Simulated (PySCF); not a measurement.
Structure problem from calculated spectra and properties.

Formula: C6H11ClO.

- 1H NMR: chemical shifts (computed TMS as zero) by class: 4.24 (1 H), 3.32 (1 H), 2.04 (2 H), 1.89 (2 H), 1.75 (2 H), 1.67 (2 H), 0.08 (1 H) ppm [GIAO PBE0/pcSseg-1]
- 13C NMR: chemical shifts (computed TMS as zero) by class: 74.4 (1 C), 62.7 (1 C), 37.0 (2 C), 34.4 (2 C) ppm [GIAO PBE0/pcSseg-1]
- Rotational structure: rotational constants A, B, C: 2.853, 1.156, 1.095 GHz [GFN2-xTB]
- NMR, other nuclei: isotropic shieldings of nuclei other than C and H, by class: 260 (1 O), 814 (1 Cl) ppm [GIAO PBE0/pcSseg-1]
- Dipole: 1.35 D [PBE0/pcSseg-1]

Gas-phase values; electronic properties from PySCF, density fitting. Levels stand in brackets. One conformer (not necessarily the lowest) at the GFN2-xTB geometry, without solvent, vibrations or thermal averaging. NMR classes are plain means over equivalent atoms (diastereotopic ones count apart unless rotation or inversion swaps them), as if these changed places fast.

Q: Propose a structure and show how it fits.

A: Numbering: `[OH:1][C@H:2]1[CH2:3][CH2:4][C@@H:5]([Cl:6])[CH2:7][CH2:8]1`. Its formula, C6H11ClO, gives 1 degree of unsaturation: 1 ring and 0 π bonds in the structure found. 6 carbons fall into 4 classes; from least to most shielded: carbinol carbon (C–OH) [C2] (74.4 ppm), sp3 C–Cl carbon [C5] (62.7 ppm), ring CH2 carbon [C4/C7] (37.0 ppm, 2 C), ring CH2 carbon [C3/C8] (34.4 ppm, 2 C). Hydrogen classes from least to most shielded: 1 H on an sp3 C–Cl carbon, C5 (4.24 ppm), 1 H on a carbinol carbon (C–OH), C2 (3.32 ppm), 2 H on 2 ring CH2 carbons, C4/C7 (2.04 ppm), 2 H on 2 ring CH2 carbons, C3/C8 (1.89 ppm), 2 H on 2 ring CH2 carbons, C3/C8 (1.75 ppm), 2 H on 2 ring CH2 carbons, C4/C7 (1.67 ppm), 1 H on an alcohol oxygen, O1 (0.08 ppm). The other shieldings belong to: 260 ppm, alcohol oxygen [O1]; 814 ppm, alkyl chlorine [Cl6]. The optimised geometry has point group Cs and is an asymmetric top. Structure: `O[C@H]1CC[C@@H](Cl)CC1`. Computed isomers that give other values at the same levels: `CC(C)(C)CC(=O)Cl` (13C chemical shifts (computed TMS as zero) by class: 183.3 (1 C), 62.0 (1 C), 33.7 (1 C), 29.5 (3 C) ppm); `CCC(C)(C)C(=O)Cl` (13C chemical shifts (computed TMS as zero) by class: 191.6 (1 C), 53.8 (1 C), 38.4 (1 C), 27.5 (2 C), 11.8 (1 C) ppm); `C[C@@H]1CC[C@H](CCl)O1` (13C chemical shifts (computed TMS as zero) by class: 84.2 (1 C), 80.5 (1 C), 55.2 (1 C), 35.5 (1 C), 33.3 (1 C), 25.2 (1 C) ppm). The assignments are read from this structure; whether some other isomer fits the data as well wasn't checked.

Cost: 4 timed runs behind this (PBE0/pcSseg-1 NMR shielding; inputs of 19 atoms) took 35 s to 2 min of wall time each, on one thread of Arm Neoverse V1 (where recorded). Some hosts were shared with other jobs, which can slow a run.
